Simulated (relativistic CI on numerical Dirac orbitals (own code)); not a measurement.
# Md²⁺ (5f13) in a crystal field

Calculated by Dirac-Coulomb-Breit CI, orbitals from a KLI potential per configuration, QED by a radiative potential, valence Slater integrals scaled by 0.8, one configuration in a parametric crystal field (own radial code).

Field parameters in Wybourne normalisation; cubic f-shell fields have B⁴₄ = √(5/14) B⁴₀ and B⁶₄ = −√(7/2) B⁶₀. The field is a parameter set, without covalency.

S is read from ⟨S²⟩ = S(S + 1).

Powder χT (cm³ K mol⁻¹) by Van Vleck's formula, with temperature-independent terms:

| Field | 2 K | 5 K | 10 K | 20 K | 50 K | 100 K | 200 K | 300 K |
| --- | --- | --- | --- | --- | --- | --- | --- | --- |
| D3d, B20 = 3220, B40 = -1570, B43 = 2870, B60 = -890, B63 = -170, B66 = 670 cm⁻¹ | 1.07 | 1.09 | 1.12 | 1.19 | 1.39 | 1.68 | 1.99 | 2.14 |
| D4h, B20 = 2560, B40 = -1380, B44 = -140, B60 = 830, B64 = 90 cm⁻¹ | 1.37 | 1.4 | 1.46 | 1.56 | 1.86 | 2.18 | 2.4 | 2.46 |
| D4h, B20 = 3060, B40 = 2550, B44 = -220, B60 = 360, B64 = -710 cm⁻¹ | 1.36 | 1.37 | 1.38 | 1.41 | 1.48 | 1.59 | 1.81 | 2 |
| Oh, B40 = -3490, B60 = -1010 cm⁻¹ | 1.11 | 1.12 | 1.14 | 1.18 | 1.29 | 1.48 | 1.82 | 2.04 |
| Oh, B40 = -4360, B60 = 740 cm⁻¹ | 1.15 | 1.15 | 1.16 | 1.17 | 1.21 | 1.28 | 1.43 | 1.57 |
| Oh, B40 = 3200, B60 = 310 cm⁻¹ | 0.676 | 0.689 | 0.711 | 0.754 | 0.885 | 1.1 | 1.52 | 1.84 |

(1) For D4h, B20 = 3060, B40 = 2550, B44 = -220, B60 = 360, B64 = -710 cm⁻¹: what effective moment follows at 300 K?

Answers

(1) μ_eff = √(8χT) = 4.00 μB. The LS value g√(J(J + 1)) of the free ion's ²F°7/2 level is 4.54 μB.
